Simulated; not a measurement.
Reactions of GeH$_{5}$O$_{2}$P (`O[P](O)[GeH3]`).

Program: an electronic-structure code. Geometries: PBE0-D4/def2-TZVP. ΔE: electronic, gas phase. CBS: MP2 limit from def2 TZ/QZ plus the TZ coupled-cluster correction, frozen cores. This one scheme is used for every species. Functionals use def2-TZVPP. B3LYP here is the variant with VWN-RPA as its local correlation; programs differ in this. For Ge outer-core shells are correlated without core-valence functions, which leaves a few kJ/mol of doubt a bond. Scalar relativity is left out up to krypton. Each species was taken in one conformer, which may not be the lowest.

| reaction | B3LYP-D4 (kJ/mol) | ωB97M-V (kJ/mol) | CCSD(T)/CBS(def2) (kJ/mol) |
| --- | --- | --- | --- |
| `O[P](O)[GeH3]` + `N=C=O` → `O=C=[N][GeH3]` + `OPO` | -31 | -36 | -38 |
| `O[P](O)[GeH3]` + `OC(O)F` → `OC(F)[O][GeH3]` + `OPO` | -27 | -30 | -30 |
| `O[P](O)[GeH3]` + HCl → `[Cl][GeH3]` + `OPO` | -63 | -68 | -65 |
| `O[P](O)[GeH3]` + `SS` → `S[S][GeH3]` + `OPO` | -39 | -41 | -43 |
| `O[P](O)[GeH3]` + `C1=CN1` → `[GeH3][N]1C=C1` + `OPO` | 22 | 22 | 17 |
| `O[P](O)[GeH3]` + `NB(O)F` → `NB(F)[O][GeH3]` + `OPO` | -29 | -33 | -32 |

Largest T1 diagnostic: 0.018, for `N=C=O`.

Wall-clock times of runs on species here (2 to 10 atoms): PBE0-D4/def2-TZVPP single point (14 runs), 0.2 to 11 s each; PBE0-D4/def2-TZVP vibrational analysis (12 runs), 1.5 s to 3.4 min each. They ran on 2 to 4 threads of various AMD EPYC, Arm Neoverse and Intel Xeon processors (where recorded). Some hosts were shared, so the times are rough. The program was a development build.
